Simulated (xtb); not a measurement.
xtb input:

```bash
xtb mol.xyz --gfn 2 --sp --chrg 0 --uhf 0
```
mol.xyz:
```
3

In    -0.19007984    -0.14582765    -0.22191825
O      0.97854845     0.70336999     1.21411251
H      1.48552435     1.51859505     1.16109393
```

Task: What final total energy does it print?

Result: -5.85242 Eh (GFN2-xTB).
